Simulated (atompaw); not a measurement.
## Plane-wave convergence, PAW (atompaw) potential for silicon

```
Element                 : silicon (Si)
Generator               : atompaw 4.2.0.5
Type                    : PAW
Functional              : LDA (PW92)
Relativity              : scalar-relativistic
Frozen core             : [Ne]
Valence charge          : 4
Reference configuration : 3s2 3p2
Partial waves           : 3s (bound): rc 2.75 bohr; 3s channel at 0.45 Ry: rc 2.75 bohr; 3p (bound): rc 2.75 bohr; 3p channel at 1.55 Ry: rc 2.75 bohr; 3d channel at 0.35 Ry: rc 2.75 bohr
Local potential         : ultrasoft scheme with l = 3 at 1 Ry, radius 2.35 bohr
Core correction         : smooth core density matched at 2.75 bohr
Augmentation charge     : gaussian compensation charge, radius 2.30 bohr; PAW radius 2.75 bohr; waves and projectors: custom rrkj gramschmidtortho
```

The pseudo-atom Hamiltonian at the reference potential is diagonalised in spherical Bessel functions j_l(qr) that vanish at 20 bohr, with q² up to the cutoff. All-electron valence levels (Ry): 3s -0.7996, 3p -0.3060.

Task: How do the lowest levels (Ry) of each channel move with the cutoff, and are there ghosts?

Result:

```csv
cutoff (Ry),s #1,p #1,d #1,d #2,f #1,f #2,Σ f·Δε (mRy)
8,-0.7996,-0.3053,0.0562,0.1298,0.1105,0.2358,1.5
10,-0.7996,-0.3059,0.0561,0.1295,0.1105,0.2358,0.3
12,-0.7996,-0.3059,0.0561,0.1295,0.1105,0.2358,0.1
15,-0.7996,-0.3059,0.0561,0.1295,0.1105,0.2358,0.1
400,-0.7996,-0.3060,0.0561,0.1295,0.1105,0.2358,0.0
```

Result: no extra level below or beside the all-electron valence levels (s, p, d, f tested); 10 mRy is reached at 6 Ry and 1 mRy at 10 Ry.

Run time: the atompaw run behind this took 1.7 s (wall time) on one thread (processor not recorded).
